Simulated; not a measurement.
# Abstraction of Cl: AlClF2 + C2H6Ga → AlF2 + C2H6ClGa

Species: AlClF2 `[F][Al]([F])[Cl]`, singlet; C2H6Ga `C[CH2][GaH]`, doublet; AlF2 `[F][Al][F]`, doublet; C2H6ClGa `C[CH2][GaH][Cl]`, singlet. A radical takes Cl: the energy is the difference in strength between the Al–Cl bond broken and the Ga–Cl bond made.

Shapes, held fixed at every level: PBE0-D4/def2-TZVP. Flexible molecules stand in one conformer, not always the lowest. Programs: an electronic-structure code. The zero-point and thermal change to 298 K, harmonic and unscaled (PBE0-D4/def2-TZVP), is +2.5 kJ/mol.

```json
{"level": "SPW92/def2-TZVPP", "kind": "LDA", "ΔH(298 K) (kJ/mol)": "+15.4", "less CCSD(T)/def2-TZVPP": "-12.6"}
{"level": "BHLYP-D4/def2-TZVPP", "kind": "global hybrid", "ΔH(298 K) (kJ/mol)": "+31.0", "less CCSD(T)/def2-TZVPP": "+3.0"}
{"level": "PBE0-D4/def2-TZVPP", "kind": "global hybrid", "ΔH(298 K) (kJ/mol)": "+23.0", "less CCSD(T)/def2-TZVPP": "-5.0"}
{"level": "wB97X-V/def2-TZVPP", "kind": "range-separated hybrid", "ΔH(298 K) (kJ/mol)": "+26.8", "less CCSD(T)/def2-TZVPP": "-1.2"}
{"level": "CCSD(T)/def2-SVP", "kind": "coupled cluster or CI", "ΔH(298 K) (kJ/mol)": "+35.9", "less CCSD(T)/def2-TZVPP": "+7.9"}
{"level": "CCSD/def2-SVP", "kind": "coupled cluster or CI", "ΔH(298 K) (kJ/mol)": "+37.5", "less CCSD(T)/def2-TZVPP": "+9.5"}
{"level": "CCSD(T)/def2-TZVPP", "kind": "coupled cluster or CI", "ΔH(298 K) (kJ/mol)": "+28.0", "less CCSD(T)/def2-TZVPP": "0.0"}
```

The highest level, CCSD(T)/def2-TZVPP, gives ΔH(298 K) = +28.0 kJ/mol; the levels span +15.4 to +37.5. The column of differences is taken from that level and isn't an error. No measured value is set beside it here. Open shells run unrestricted. Relativity is left out for Ga. Outer-core shells of Ga are correlated in most correlated rows, in sets that cover them unevenly.

Timing: 28 timed runs behind this (inputs of 3 to 10 atoms) needed 0.45 s to 3.9 min of wall time each (median 2.6 s), on 2 to 4 threads of Arm Neoverse V1 or Intel Xeon Platinum 8581C (where recorded). Among them: PBE0-D4/def2-TZVPP single point (4 runs), 1.1 to 2.6 s each; CCSD(T)/def2-SVP single point (4 runs), 0.45 to 4.6 s each; wB97X-V/def2-TZVPP single point (4 runs), 2.5 to 7 s each; CCSD(T)/def2-TZVPP single point (4 runs), 4 s to 3.9 min each. This isn't a like-for-like benchmark. Some hosts were shared, so the times are rough. The program was a development build.
